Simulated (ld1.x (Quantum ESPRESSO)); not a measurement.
# How hard is this Pu TM potential?

- Element: plutonium (Pu)
- Generator: ld1.x (Quantum ESPRESSO) 7.5
- Type: norm-conserving Troullier–Martins (Kleinman–Bylander form)
- Functional: PBE
- Relativity: scalar-relativistic
- Frozen core: [Rn]
- Valence charge: 8
- Reference configuration: 5f6 6d0 7s2 7p0
- Partial waves: 7s (bound): rc 3.50 bohr; 7p (bound, empty): rc 3.80 bohr; 6d (bound, empty): rc 4.20 bohr; 5f (bound): rc 1.80 bohr
- Local potential: the f channel
- Core correction: Bessel-smoothed model core inside 1.80 bohr

The pseudo-atom Hamiltonian at the reference potential is diagonalised in spherical Bessel functions j_l(qr) that vanish at 20 bohr, with q² up to the cutoff. All-electron valence levels (Ry): 7s -0.2831, 7p -0.0707, 6d -0.0967, 5f -0.1449.

Question: How do the lowest levels (Ry) of each channel move with the cutoff, and are there ghosts?

Answer:

| cutoff (Ry) | s #1 | s #2 | s #3 | s #4 | p #1 | p #2 | p #3 | d #1 | d #2 | f #1 | f #2 | Σ f·Δε (mRy) |
| --- | --- | --- | --- | --- | --- | --- | --- | --- | --- | --- | --- | --- |
| 8 | -15.2247 | -0.2826 | 0.0012 | 0.1168 | -3.8063 | -0.0705 | 0.0542 | -0.0948 | 0.0543 | 0.0946 | 0.2040 | 1438.1 |
| 18 | -22.2206 | -0.4885 | -0.2831 | 0.0020 | -10.0317 | -0.0706 | 0.0539 | -0.0967 | 0.0540 | 0.0945 | 0.2033 | 1436.9 |
| 35 | -24.3669 | -3.9949 | -0.2831 | 0.0014 | -14.2095 | -0.1328 | -0.0706 | -0.0967 | 0.0540 | 0.0943 | 0.1996 | 1435.4 |
| 55 | -24.5897 | -5.6122 | -0.2831 | 0.0013 | -14.9722 | -0.7214 | -0.0706 | -0.0967 | 0.0540 | -0.0100 | 0.0956 | 809.6 |
| 90 | -24.5930 | -5.8331 | -0.2831 | 0.0013 | -15.0362 | -0.9059 | -0.0706 | -0.0967 | 0.0539 | -0.1432 | 0.0951 | 10.4 |
| 140 | -24.5945 | -5.8348 | -0.2831 | 0.0013 | -15.0376 | -0.9073 | -0.0706 | -0.0967 | 0.0539 | -0.1449 | 0.0951 | 0.4 |
| 400 | -24.5945 | -5.8352 | -0.2831 | 0.0013 | -15.0378 | -0.9075 | -0.0706 | -0.0967 | 0.0539 | -0.1449 | 0.0951 | 0.0 |

Result: ghost states, extra bound levels that the all-electron valence spectrum of the same l lacks: s at -334.6 eV, p at -204.6 eV, s at -79.4 eV, p at -12.3 eV (a true bound ghost makes a file unfit for plane-wave use); 10 mRy is reached at 100 Ry and 1 mRy at 110 Ry.

Its largest configuration-test error is -779 meV.

The calculation behind this needed 2.9 s (wall time) on one thread (processor not recorded).
